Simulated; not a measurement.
The numbers below are computed, except where a source is named.
All-electron atom: the protactinium ion Pa4+ in [Rn] 5f1. Level of theory: scalar-relativistic Kohn-Sham, exchange-only PBE, spin-polarised, spherical densities, point nucleus; open shells are filled with parallel spins first (spin-orbit coupling, left out, can overturn this in heavy ions) (a radial shooting solver on a logarithmic mesh with Libxc functionals).

Unscreened Slater integrals over Kohn-Sham orbitals (hartree). They are taken over the spin-up orbitals. Empty in this configuration: 6d.

integral,value
"F0(5f,5f)",0.65188
"F2(5f,5f)",0.32601
"F4(5f,5f)",0.21230
"F6(5f,5f)",0.15550
"F0(5f,6p)",0.55624
"F2(5f,6p)",0.26188
"G2(5f,6p)",0.18705
"G4(5f,6p)",0.13723
"F0(5f,6s)",0.62375
"G3(5f,6s)",0.21208
"F0(5f,5d)",0.77148
"F2(5f,5d)",0.35797
"F4(5f,5d)",0.22750
"G1(5f,5d)",0.41568
"G3(5f,5d)",0.25600
"G5(5f,5d)",0.18230
"F0(5f,6d)",0.44067
"F2(5f,6d)",0.16789
"F4(5f,6d)",0.094970
"G1(5f,6d)",0.10395
"G3(5f,6d)",0.079707
"G5(5f,6d)",0.060701
"F0(6p,6p)",0.50734
"F2(6p,6p)",0.27930
"F0(6p,6s)",0.54860
"G1(6p,6s)",0.34662
"F0(6p,5d)",0.61443
"F2(6p,5d)",0.21134
"G1(6p,5d)",0.064511
"G3(6p,5d)",0.061583
"F0(6p,6d)",0.41945
"F2(6p,6d)",0.20831
"G1(6p,6d)",0.22859
"G3(6p,6d)",0.14549
"F0(6s,6s)",0.60793
"F0(6s,5d)",0.71255
"G2(6s,5d)",0.12717
"F0(6s,6d)",0.43793
"G2(6s,6d)",0.11799
"F0(5d,5d)",0.99491
"F2(5d,5d)",0.52813
"F4(5d,5d)",0.35957
"F0(5d,6d)",0.46797
"F2(5d,6d)",0.11507
"F4(5d,6d)",0.051407
"G0(5d,6d)",0.021879
"G2(5d,6d)",0.028823
"G4(5d,6d)",0.024785
"F0(6d,6d)",0.37107
"F2(6d,6d)",0.20228
"F4(6d,6d)",0.13748

Derived for the open shells (J is the average intra-shell exchange parameter used in DFT+U). 5f: F4/F2 = 0.651, F6/F2 = 0.477, J = (286 F2 + 195 F4 + 250 F6)/6435 = 0.02696 hartree.

The run behind this took 0.41 s on one thread (processor not recorded).
